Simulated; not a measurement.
Isolated molecules relaxed with PBE0-D4/def2-TZVP; ΔE leaves out vibrations. CCSD(T)/CBS adds triple-zeta CCSD(T) − MP2 to the extrapolated MP2 energy (def2 sets, frozen cores). This one scheme is used for every species. Functionals use def2-TZVPP. B3LYP here is the variant with VWN-RPA as its local correlation; programs differ in this. Each species was taken in one conformer, which may not be the lowest.

Consider the substitution at a C–S bond: `[SiH3]SC[SiH2]Cl` + `O=CO` → `O=COC[SiH2]Cl` + `[SiH3]S`.

`[SiH3]SC[SiH2]Cl`:

Z-matrix (Å, degrees):
```
Si
S 1 2.136
H 1 1.484 2 104.7
H 1 1.487 2 108.4 3 -118.3
H 1 1.482 2 114.4 3 119.3
C 2 1.824 1 103.0 3 154.3
Si 6 1.869 2 113.4 1 88.5
H 6 1.095 2 105.6 1 -152.7
H 6 1.093 2 110.5 1 -37.5
Cl 7 2.056 6 109.5 2 -70.5
H 7 1.480 6 110.6 2 48.7
H 7 1.485 6 110.4 2 171.6
```

`O=CO`:

Z-matrix (Å, degrees):
```
C
O 1 1.194
O 1 1.335 2 125.1
H 1 1.099 2 125.1 3 -180.0
H 3 0.969 1 107.3 2 0.0
```

`O=COC[SiH2]Cl`:

Z-matrix (Å, degrees):
```
C
Si 1 1.887
O 1 1.436 2 112.9
H 1 1.094 2 109.4 3 122.8
H 1 1.091 2 110.1 3 -117.7
Cl 2 2.055 1 108.9 3 70.5
H 2 1.482 1 108.3 3 -171.8
H 2 1.478 1 111.7 3 -48.4
C 3 1.331 1 115.8 2 84.3
O 9 1.196 3 125.8 1 -0.3
H 9 1.099 3 109.1 1 179.5
```

`[SiH3]S`:

Z-matrix (Å, degrees):
```
Si
S 1 2.137
H 1 1.485 2 111.6
H 1 1.485 2 111.6 3 -122.0
H 1 1.482 2 104.8 3 119.0
H 2 1.344 1 94.7 3 60.9
```

| level | ΔE (kcal/mol) | difference from CCSD(T)/CBS |
| --- | --- | --- |
| PBE-D4 | 10.4 | 0.1 |
| r2SCAN-D4 | 9.2 | -1.1 |
| PBE0-D4 | 10.7 | 0.4 |
| B3LYP-D4 | 9.6 | -0.7 |
| ωB97X-V | 8.8 | -1.5 |
| ωB97M-V | 9.7 | -0.6 |
| B2PLYP | 8.5 | -1.8 |
| PBE | 9.0 | -1.3 |
| r2SCAN | 8.9 | -1.4 |
| PBE0 | 9.4 | -0.9 |
| B3LYP | 7.2 | -3.1 |
| HF/def2-TZVPP | 6.4 | -3.9 |
| MP2/def2-TZVPP | 11.3 | 1.0 |
| SCS-MP2/def2-TZVPP | 9.7 | -0.6 |
| CCSD/def2-TZVPP | 8.7 | -1.6 |
| CCSD(T)/def2-TZVPP | 9.1 | -1.2 |
| HF/def2-QZVPP | 6.3 | -4.0 |
| MP2/def2-QZVPP | 11.9 | 1.6 |
| SCS-MP2/def2-QZVPP | 10.4 | 0.1 |
| HF/CBS(def2) | 6.3 | -4.0 |
| MP2/CBS(def2) | 12.5 | 2.2 |
| CCSD/CBS(def2) | 9.9 | -0.4 |
| CCSD(T)/CBS | 10.3 | 0 |

Largest T1 diagnostic among the species: 0.016.

In def2-TZVPP, CCSD(T) changes the Hartree–Fock value by +2.7 kcal/mol (the triples alone add +0.4 kcal/mol) and MP2 changes it by +4.9 kcal/mol. The D4 term adds +2.4 kcal/mol with B3LYP and +1.3 kcal/mol with PBE0; it sums over pairs of atoms, weighted by their polarisabilities, and B3LYP, whose exchange is more repulsive, gets the larger term.

CCSD(T)/CBS has its own doubt, a few kJ/mol and more with outer-core shells, so smaller differences from it don't rank the levels.

Wall times of runs on species here (5 to 12 atoms): PBE-D4/def2-TZVPP single point (4 runs), 1.4 to 4 s each on 2 to 4 threads; B3LYP-D4/def2-TZVPP single point (4 runs), 2 to 8 s each on 2 to 4 threads; B97M-V/def2-TZVPP single point (3 runs), 3.7 to 18 s each on 2 to 4 threads; PBE0-D4/def2-TZVP relaxation (4 runs), 7.5 to 73 s each on 2 to 4 threads; PBE0-D4/def2-TZVP vibrational analysis (3 runs), 28 s to 4.7 min each on 2 to 4 threads; CCSD(T)/def2-QZVPP single point, 8 min on 2 threads. They ran on various AMD EPYC, Arm Neoverse and Intel Xeon processors (where recorded). Some hosts were shared with other jobs. The program was a development build.
